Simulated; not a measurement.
Consider the formal exchange of groups at a B–C bond: `B[C](=C)[AlH][CH3]` + `C#CN` → `BC#CN` + `C=[CH][AlH][CH3]`.

Gas-phase electronic energies from the program, PBE0-D4/def2-TZVP geometries. CCSD(T)/CBS adds triple-zeta CCSD(T) − MP2 to the extrapolated MP2 energy (def2 sets, frozen cores). This one scheme is used for every species. DFT in def2-TZVPP. One conformer a species, not always the lowest.

`B[C](=C)[AlH][CH3]`:

```xyz
13

B    -0.409    1.676    0.827
C     0.603    0.784    0.079
C     1.809    1.331   -0.179
Al    0.276   -1.048   -0.523
C    -1.433   -1.930   -0.205
H    -1.517    1.299    1.096
H    -0.090    2.787    1.157
H     2.055    2.349    0.129
H     2.605    0.800   -0.704
H     1.481   -1.767   -1.283
H    -1.461   -2.960   -0.568
H    -2.247   -1.380   -0.690
H    -1.671   -1.942    0.864
```

`C#CN`:

Cartesian coordinates in Å:
```
C -1.419 0.029 0.272
C -0.254 0.014 -0.021
N 1.032 0.005 -0.412
H -2.449 0.042 0.536
H 1.581 0.786 -0.088
H 1.509 -0.875 -0.287
```

`BC#CN`:

```xyz
8

B    -1.053   -1.237   -1.167
C    -0.280   -0.329   -0.311
C     0.365    0.429    0.404
N     1.053    1.237    1.167
H    -2.062   -1.734   -0.758
H    -0.677   -1.482   -2.276
H     0.751    1.453    2.101
H     1.903    1.663    0.840
```

`C=[CH][AlH][CH3]`:

Z-matrix (Å, degrees):
```
C
Al 1 1.954
H 1 1.092 2 112.4
H 1 1.095 2 111.3 3 -120.9
H 1 1.095 2 111.2 3 120.7
C 2 1.945 1 118.6 3 179.2
H 2 1.592 1 121.6 3 -0.8
C 6 1.336 2 120.8 1 -0.1
H 6 1.091 2 122.8 1 179.9
H 8 1.089 6 121.8 2 -0.0
H 8 1.089 6 123.1 2 180.0
```

(1) Is it downhill or uphill in electronic energy at CCSD(T)/CBS, and by how much? (An estimate is asked.)

(2) What do these levels give: PBE-D4, ωB97X-V, PBE, PBE0, MP2/def2-QZVPP, HF/CBS(def2)? (Estimate.)

Largest T1 diagnostic among the species: 0.015.

Results:

(1) Computed: Downhill: ΔE = -62.7 kJ/mol.

(2) Computed: PBE-D4 -85.9, ωB97X-V -69.0, PBE -87.9, PBE0 -80.2, MP2/def2-QZVPP -59.3, HF/CBS(def2) -65.7 kJ/mol.

The D4 term adds +3.3 kJ/mol with B3LYP and +1.8 kJ/mol with PBE0; it sums over pairs of atoms, weighted by their polarisabilities, and B3LYP, whose exchange is more repulsive, gets the larger term. From PBE to PBE0 (25 % exact exchange), in def2-TZVPP and without D4, ΔE moves by +7.8 kJ/mol.

B3LYP here is the variant with VWN-RPA as its local correlation; programs differ in this.

Wall-clock times of runs on species here (6 to 13 atoms): PBE-D4/def2-TZVPP single point (4 runs), 0.6 to 2.6 s each on 2 to 4 threads; PBE0-D4/def2-TZVPP single point (4 runs), 0.6 to 2.9 s each on 2 to 4 threads; PBE0-D4/def2-TZVP relaxation (4 runs), 4.1 to 31 s each on 2 to 4 threads; MP2/def2-QZVPP single point (3 runs), 9 to 26 s each on 2 to 4 threads; PBE0-D4/def2-TZVP vibrational analysis (3 runs), 15 s to 2.9 min each on 2 threads; CCSD(T)/def2-QZVPP single point, 2.9 min on 2 threads. They ran on Arm Neoverse V1 or Arm Neoverse V2 (where recorded). Some hosts were shared, so the times are rough. The program was a development build.
